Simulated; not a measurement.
Th14+, 76 electrons, occupied as [Xe] 4f14 5d7.5 6d0.5 (fractional occupations, a model configuration).

Calculated with a radial shooting solver on a logarithmic mesh with Libxc functionals: Dirac Kohn-Sham, exchange-only B88, spin-unpolarised, spherical densities, finite nucleus; open shells fill j = l - 1/2 first; Fermi nuclear charge, rms radius 5.7848 fm.

Energy parts (Ry):
part                    energy
total              -52920.6307
kinetic             64024.3144
electron-nucleus  -134522.3551
Hartree             18472.7161
exchange             -895.3062

Orbitals (lengths in bohr, moments of r in powers of bohr; <r^-3> diverges for s and p1/2; r(max) is where P^2 peaks; r(90%) holds 90 % of the orbital's charge):
| orbital | occ. | eigenvalue (Ry) | r(max) | r(90%) | <r^-3> | <r> | small-component weight |
|---|---|---|---|---|---|---|---|
| 1s1/2 | 2 | -8078.487 | 0.008453 | 0.0261 | - | 0.01411 | 1.21e-01 |
| 2s1/2 | 2 | -1510.768 | 0.05021 | 0.0924 | - | 0.05847 | 2.84e-02 |
| 2p1/2 | 2 | -1457.800 | 0.03601 | 0.0801 | - | 0.04745 | 2.85e-02 |
| 2p3/2 | 4 | -1205.418 | 0.04469 | 0.0933 | 32630 | 0.05741 | 2.43e-02 |
| 3s1/2 | 2 | -391.4468 | 0.1415 | 0.224 | - | 0.1521 | 9.71e-03 |
| 3p1/2 | 2 | -367.0762 | 0.1311 | 0.216 | - | 0.1430 | 9.68e-03 |
| 3p3/2 | 4 | -309.2539 | 0.1484 | 0.241 | 8019 | 0.1609 | 8.44e-03 |
| 3d3/2 | 4 | -269.8314 | 0.1143 | 0.216 | 1424 | 0.1390 | 8.33e-03 |
| 3d5/2 | 6 | -257.9586 | 0.1190 | 0.223 | 1109 | 0.1443 | 8.02e-03 |
| 4s1/2 | 2 | -111.0719 | 0.3154 | 0.475 | - | 0.3313 | 3.50e-03 |
| 4p1/2 | 2 | -100.1060 | 0.3114 | 0.478 | - | 0.3299 | 3.40e-03 |
| 4p3/2 | 4 | -85.16436 | 0.3452 | 0.529 | 2093 | 0.3658 | 2.93e-03 |
| 4d3/2 | 4 | -67.46346 | 0.3333 | 0.539 | 347.0 | 0.3634 | 2.72e-03 |
| 4d5/2 | 6 | -64.69297 | 0.3431 | 0.554 | 263.4 | 0.3743 | 2.60e-03 |
| 4f5/2 | 6 | -41.47035 | 0.2934 | 0.568 | 64.08 | 0.3655 | 2.26e-03 |
| 4f7/2 | 8 | -40.76034 | 0.2977 | 0.576 | 60.16 | 0.3709 | 2.22e-03 |
| 5s1/2 | 2 | -37.08672 | 0.6565 | 0.968 | - | 0.6877 | 1.13e-03 |
| 5p1/2 | 2 | -32.82374 | 0.6757 | 1.01 | - | 0.7137 | 1.05e-03 |
| 5p3/2 | 4 | -29.19755 | 0.7437 | 1.11 | 512.4 | 0.7837 | 9.04e-04 |
| 5d3/2 | 4 | -22.75643 | 0.7996 | 1.23 | 73.83 | 0.8587 | 7.48e-04 |
| 5d5/2 | 3.5 | -22.17218 | 0.8205 | 1.26 | 56.12 | 0.8800 | 7.19e-04 |
| 6d3/2 | 0.5 | -11.91517 | 1.647 | 2.31 | 24.12 | 1.660 | 2.93e-04 |
| 6d5/2 | 0 | -11.72273 | 1.679 | 2.35 | 18.64 | 1.688 | 2.86e-04 |

The highest occupied level is 6d3/2 at -162.11 eV. Summed over all electrons, <r^2> = 18.25 bohr^2, which gives a Langevin (diamagnetic) susceptibility term of -14.5 x 10^-6 cm^3/mol.

Run time: the run behind this took 0.22 s on one thread of Arm Neoverse N1. The host was shared with other jobs.
